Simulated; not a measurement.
Cu(NCMe)H (C2H4CuN), relaxed as a singlet with RKS PBE0-D4/def2-SVP, starting from the GFN2-xTB geometry. Force threshold 0.02 eV/Å.

Start:

```xyz
8

C    -0.1858    0.0441   -0.0613
C    -1.5030    0.4091   -0.4728
Cu    2.4968   -0.6756    0.7862
N     0.8783   -0.2636    0.2686
H    -1.4715    1.3561   -1.0129
H    -2.1464    0.5163    0.4014
H    -1.9118   -0.3627   -1.1262
H     3.8434   -1.0237    1.2170
```

```tsv
step	energy (eV)	largest force component (eV/Å)	SCF passes
1	-48249.3234	1.706	28
2	-48249.4119	1.322	34
3	-48249.4662	0.285	34
4 (rejected)	-48249.4600	1.491	34
5	-48249.4692	0.076	35
6	-48249.4699	0.005	34
```

Force components are those of the run's own axes.

End:

Cartesian coordinates in Å:
```
C -0.210 0.052 -0.068
C -1.546 0.419 -0.487
Cu 2.592 -0.702 0.817
N 0.856 -0.238 0.268
H -1.520 1.373 -1.033
H -2.199 0.527 0.391
H -1.960 -0.359 -1.146
H 3.987 -1.072 1.259
```

By distances, no bond broke or formed. The bond that changes most is Cu3–N4, from 1.75 to 1.88 Å (atoms count from 1).

No frequencies were taken in this run, so the end may be a saddle point.

Hardware: 2 threads of Arm Neoverse N1 on a shared host. Wall time 28 s.
